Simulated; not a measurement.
Reactions of C3H10Si (`CC[SiH2]C`).

Program: an electronic-structure code. Geometries: PBE0-D4/def2-TZVP. ΔE: electronic, gas phase. CCSD(T)/CBS adds triple-zeta CCSD(T) − MP2 to the extrapolated MP2 energy (def2 sets, frozen cores). This one scheme is used for every species, atoms too. DFT in def2-TZVPP. B3LYP here is the variant with VWN-RPA as its local correlation; programs differ in this. Open shells (•) are unrestricted, without spin–orbit coupling. Spin–orbit coupling would lower the free atoms: a little for C, Si. Bonds to Br, Se are less sure, by a few kJ/mol each and by 10 to 20 or more in all where they break to atoms, as the def2 sets lack core-valence functions. Scalar relativity is left out up to krypton. One conformer a species, not always the lowest.

| reaction | CCSD(T)/CBS(def2) (kcal/mol) |
| --- | --- |
| `CC[SiH2]C` → `CC[SiH3]` + `[CH2]` (triplet) | 114.1 |
| `CC[SiH2]C` + H₂ → `CC[SiH3]` + CH₄ | -6.2 |
| `CC[SiH2]C` + `BNC` → `BN(C)[SiH2]C` + `CC` | -12.1 |
| `CC[SiH2]C` → 3 C• + 10 H• + Si• | ? |
| `CC[SiH2]C` → `C[SiH](C)C` | -13.1 |
| `CC[SiH2]C` + H₂Se → `CC[SiH2][SeH]` + CH₄ | -18.1 |
| `CC[SiH2]C` + `O[Si]Br` → `CO[Si]Br` + `CC[SiH3]` | ? |
| `CC[SiH2]C` → `CCC` + `[SiH2]` | ? |
| `CC[SiH2]C` + H₂ → `C[SiH2]C` + CH₄ | -18.9 |
| `CC[SiH2]C` + `CC(=N)N` → `CNC(C)=N` + `C[SiH2]C` | 1.8 |

(1) Fill in the missing values. (An estimate is asked.)

Largest T1 diagnostic: 0.014, for `[SiH2]`.

## Answers

(1) The program gave: `CC[SiH2]C` → 3 C• + 10 H• + Si•: +1225.3 kcal/mol; `CC[SiH2]C` + `O[Si]Br` → `CO[Si]Br` + `CC[SiH3]`: +22.1 kcal/mol; `CC[SiH2]C` → `CCC` + `[SiH2]`: +63.9 kcal/mol.

Wall-clock times of runs on species here (2 to 15 atoms): PBE0-D4/def2-TZVPP single point (18 runs), 0.05 to 9.6 s each; PBE0-D4/def2-TZVP relaxation (18 runs), 0.15 to 75 s each; CCSD(T)/def2-TZVPP single point (18 runs), 0.1 s to 13 min each; PBE0-D4/def2-TZVP vibrational analysis (16 runs), 0.15 s to 4.1 min each. They ran on 2 to 4 threads of various AMD EPYC, Arm Neoverse and Intel Xeon processors (where recorded). Some hosts were shared with other jobs. The program was a development build.
